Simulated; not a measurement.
Pb+, configuration [Hg] 5f1 (not the ground configuration).

Method: scalar-relativistic Kohn-Sham, LDA (Slater exchange, VWN5 correlation), spin-unpolarised, spherical densities, finite nucleus; Fermi nuclear charge, rms radius 5.5012 fm; computed with a radial shooting solver on a logarithmic mesh with Libxc functionals.

Energy parts (eV):
total: -567745.93
kinetic: 641056.67
electron-nucleus: -1416285.08
Hartree: 217681.46
exchange-correlation: -10198.98

Orbitals (lengths in bohr, moments of r in powers of bohr; r(90%) holds 90 % of the orbital's charge):
orbital,occ.,eigenvalue (eV),<1/r>,r(90%)
1s,2,-88018.27,101.2,0.0294
2s,2,-15756.82,23.77,0.105
2p,6,-13529.45,20.90,0.100
3s,2,-3792.215,8.810,0.256
3p,6,-3153.201,7.976,0.264
3d,10,-2498.523,7.487,0.248
4s,2,-867.9237,3.797,0.551
4p,6,-658.3283,3.413,0.594
4d,10,-415.1405,3.069,0.642
5s,2,-157.4453,1.601,1.21
4f,14,-146.4421,2.676,0.721
5p,6,-99.1049,1.369,1.41
5d,10,-34.3072,1.014,1.96
6s,2,-24.1209,0.5862,3.14
6p,0,-13.8878,0.4497,4.10
7s,0,-6.6530,0.2296,7.82
6d,0,-5.2138,0.2456,7.66
5f,1,-2.4998,0.1423,12.1
6f,0,-1.1854,0.09578,21.4

The highest occupied level is 5f at -2.500 eV. The configuration is held as typed, so some empty levels lie below it. The density falls to 0.001 e/bohr^3 at r = 3.80 bohr. Summed over all electrons, <r^2> = 122.3 bohr^2, which gives a Langevin (diamagnetic) susceptibility term of -96.9 x 10^-6 cm^3/mol. The electron density at the nucleus is 2.943e+06 e/bohr^3 (large components only).

Cost: the run behind this took 0.16 s of wall time on one thread (processor not recorded).
